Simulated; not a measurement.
Species: the mendelevium ion Md4+. Configuration: [Rn] 5f11.

All-electron calculation, Dirac Kohn-Sham, BLYP, spin-unpolarised, spherical densities, finite nucleus; open shells are shared between the two j in proportion to 2j + 1; Fermi nuclear charge, rms radius 5.89 fm (estimated from 0.836 A^(1/3) + 0.57 fm). Program: a radial shooting solver on a logarithmic mesh with Libxc functionals.

Energy parts (hartree):
total: -35809.2768
kinetic: 46424.7807
electron-nucleus: -94668.8135
Hartree: 13006.4726
exchange-correlation: -571.7166

Orbitals (lengths in bohr, moments of r in powers of bohr; <r^-3> diverges for s and p1/2; r(90%) holds 90 % of the orbital's charge):
orbital     occ.  eigenvalue (hartree)   <1/r>  r(90%)      <r^2>  <r^-3>
1s1/2          2             -5358.928   146.4  0.0221  0.0001990       -
2s1/2          2             -1039.709   37.89  0.0777   0.002882       -
2p1/2          2             -1007.660   37.99  0.0665   0.001934       -
2p3/2          4             -781.3018   25.42  0.0819   0.003088   49890
3s1/2          2             -271.2820   13.61   0.189    0.01874       -
3p1/2          2             -256.2165   13.55   0.181    0.01663       -
3p3/2          4             -202.8028   10.21   0.209    0.02264   12900
3d3/2          4             -179.0721   10.11   0.186    0.01678    2318
3d5/2          6             -168.8902   9.509   0.194    0.01835    1679
4s1/2          2             -73.95308   5.839   0.393    0.08530       -
4p1/2          2             -66.88616   5.738   0.393    0.08393       -
4p3/2          4             -52.31998   4.593   0.448     0.1094    3585
4d3/2          4             -41.16507   4.421   0.449     0.1062   617.0
4d5/2          6             -38.59431   4.209   0.464     0.1139   433.0
4f5/2          6             -23.89388   3.974   0.456     0.1025   112.9
4f7/2          8             -23.17535   3.894   0.463     0.1060   104.2
5s1/2          2             -18.40524   2.659   0.784     0.3463       -
5p1/2          2             -15.45618   2.549   0.812     0.3676       -
5p3/2          4             -11.63773   2.109   0.928     0.4793   934.0
5d3/2          4              -7.31393   1.893    1.03     0.5741   138.8
5d5/2          6              -6.74795   1.808    1.07     0.6191   95.51
5f5/2    4.71429              -1.96409   1.334    1.54      1.165   14.49
5f7/2    6.28571              -1.87613   1.298    1.59      1.231   13.02
6s1/2          2              -3.93035   1.126    1.70      1.616       -
6p1/2          2              -3.01358   1.013    1.89      1.952       -
6p3/2          4              -2.36082  0.8324    2.22      2.697   151.2

The highest occupied level is 5f7/2 at -51.052 eV. For comparison, the ionisation energy in NIST's Atomic Spectra Database is 54 eV (theoretical). In exact Kohn-Sham theory the highest level is minus the ionisation energy, but local and semilocal functionals leave it too shallow, through self-interaction and a potential that decays too fast; potentials with the right tail come closer.

Beside tabulated values, note that spin-unpolarised runs miss the spin-polarisation part of the exchange energy of open shells.

The calculation behind this took 0.16 s of wall time on one thread (processor not recorded).
